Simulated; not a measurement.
Reaction (formal exchange of groups at a C–In bond): `C[CH2][In]([F])[Cl]` + `C#CC` → `C#CCCC` + `[F][InH][Cl]`

Gas-phase electronic energies from the program, PBE0-D4/def2-TZVP geometries. CBS: MP2 limit from def2 TZ/QZ plus the TZ coupled-cluster correction, frozen cores. This one scheme is used for every species. Functionals use def2-TZVPP. B3LYP here is the variant with VWN-RPA as its local correlation; programs differ in this. def2 core potentials past Kr. For In outer-core shells are correlated without core-valence functions, which leaves a few kJ/mol of doubt a bond. One conformer a species, not always the lowest.

| level | ΔE (kcal/mol) |
| --- | --- |
| B3LYP | 6.7 |
| MP2/def2-QZVPP | 7.6 |

Q: What does CCSD(T)/CBS give? (An estimate is asked.)

A: the program gave: +6.7 kcal/mol. The listed levels differ from it by 0.0, 0.9 kcal/mol.

Q: What do rigid-rotor, harmonic-oscillator terms from PBE0-D4/def2-TZVP frequencies (298.15 K, 1 bar) make of the CCSD(T)/CBS value? (Estimate.)

A: The calculation gave: ΔZPE = -0.7 kcal/mol, ΔH = +5.3 kcal/mol, ΔS = -15 J/(mol·K), ΔG = +6.3 kcal/mol. Modes under 50 cm⁻¹ make the entropy rough.

Largest T1 diagnostic among the species: 0.015.

From BLYP to BHLYP (50 % exact exchange), in def2-TZVPP and without D4, ΔE moves by −3.1 kcal/mol. At CCSD(T), def2-SVP lies −3.2 kcal/mol from the extrapolated value and def2-TZVPP −0.8 kcal/mol.

CCSD(T)/CBS has its own doubt, a few kJ/mol and more with outer-core shells, so smaller differences from it don't rank the levels.

Wall times of runs on species here (4 to 13 atoms): PBE0-D4/def2-TZVPP single point (4 runs), 0.75 to 3.9 s each; PBE0-D4/def2-TZVP relaxation (4 runs), 4.7 to 91 s each; MP2/def2-QZVPP single point (3 runs), 3.3 to 27 s each; CCSD(T)/def2-TZVPP single point (4 runs), 5.5 s to 5.2 min each. They ran on 2 to 4 threads of Arm Neoverse V1 or Arm Neoverse V2 (where recorded). Some hosts were shared with other jobs. The program was a development build.
